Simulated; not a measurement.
Species: B. Configuration: [He] 2s1 2p1 3p1 (not the ground configuration).

Calculated with a radial shooting solver on a logarithmic mesh with Libxc functionals: non-relativistic Kohn-Sham, r2SCAN, spin-unpolarised, spherical densities, point nucleus; meta-GGA in the generalised Kohn-Sham scheme.

Energy parts (hartree):
part                     energy
total                 -24.14811
kinetic                24.05860
electron-nucleus      -54.82107
Hartree                10.17142
exchange-correlation   -3.55707

Orbitals (lengths in bohr, moments of r in powers of bohr; r(max) is where P^2 peaks):
| orbital | occ. | eigenvalue (hartree) | r(max) | <r^4> | <r^2> |
|---|---|---|---|---|---|
| 1s | 2 | -7.10773 | 0.2104 | 0.05645 | 0.1456 |
| 2s | 1 | -0.59124 | 1.461 | 26.59 | 3.844 |
| 2p | 1 | -0.34249 | 1.443 | 43.90 | 4.521 |
| 3s | 0 | -0.07462 | 5.789 | 4537 | 54.25 |
| 3p | 1 | -0.04379 | 7.226 | 8619 | 74.95 |
| 3d | 0 | -0.01118 | 8.580 | 24380 | 118.3 |

The highest occupied level is 3p at -1.192 eV. The configuration is held as typed, so some empty levels lie below it. The electron density at the nucleus is 71.13 e/bohr^3. The density falls to 0.001 e/bohr^3 at r = 3.52 bohr.

The calculation behind this needed 0.06 s of wall time on one thread (processor not recorded).
